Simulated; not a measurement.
`CN[SiH2]F` + HI → `F[SiH2]I` + CH₃NH₂ at 600 K and 1 bar (ligand exchange at the Si–N bond).

Computed with an electronic-structure code on PBE0-D4/def2-TZVP structures; ΔE is electronic, products minus reactants. CCSD(T)/CBS is the MP2 limit (def2-TZVPP, def2-QZVPP) plus CCSD(T) − MP2 in def2-TZVPP, frozen cores. Elements past krypton have def2 core potentials. For I outer-core shells are correlated without core-valence functions, which leaves a few kJ/mol of doubt a bond. Each species was taken in one conformer, which may not be the lowest.

```csv
species,CCSD(T)/CBS energy (Eh),H − E (kJ/mol),S (J/(mol·K))
`CN[SiH2]F`,-485.32263,250.0,396.6
HI,-298.03592,31.6,227.0
`F[SiH2]I`,-687.61044,90.2,351.4
CH₃NH₂,-95.75281,199.3,283.8
```

H − E and S are ideal-gas, rigid-rotor, harmonic terms from PBE0-D4/def2-TZVP, for one conformer and one mirror image of each species. 1 Eh = 2625.50 kJ/mol, R = 8.31446 J/(mol·K).

Question: By hand: ΔE, ΔH, ΔS and ΔG.

Answer: ΔE = (-687.61044) + (-95.75281) − (-485.32263) − (-298.03592) = -0.00470 Eh = -12.3 kJ/mol. Δ(H − E) = 90.2 + 199.3 − 250.0 − 31.6 = 7.9, so ΔH = -4.4 kJ/mol. ΔS = 351.4 + 283.8 − 396.6 − 227.0 = 11.6 J/(mol·K). ΔG = -4.4 − 600 × (11.6)/1000 = -11.4 kJ/mol.

Question: By hand: the equilibrium constant, and the temperature at which ΔG would vanish if ΔH and ΔS stayed fixed.

Answer: log₁₀ K = −ΔG/(RT ln 10) = 1.0. ΔH and −TΔS have one sign here, so there is no such temperature. One of them is within its doubt of zero, so this could turn.

TΔS isn't small against ΔH here. A doubt of 5 kJ/mol in ΔE shifts log₁₀ K by 0.4 here. Other conformers and mirror images would add mixing entropy, several J/(mol·K) or more a flexible species. These are equilibria of isolated gas molecules and say nothing of rates. Largest T1 diagnostic: 0.011 (customary marks: 0.02 for closed shells, 0.045 for open ones).

Wall-clock times of runs on species here (2 to 10 atoms): PBE0-D4/def2-TZVPP single point (4 runs), 0.35 to 3.2 s each; MP2/def2-QZVPP single point (3 runs), 4.9 to 23 s each; PBE0-D4/def2-TZVP relaxation (4 runs), 2 to 42 s each; PBE0-D4/def2-TZVP vibrational analysis (4 runs), 3.6 s to 3.2 min each. They ran on 2 threads of AMD EPYC 7R13 (where recorded). Some hosts were shared, and the program was a development build.
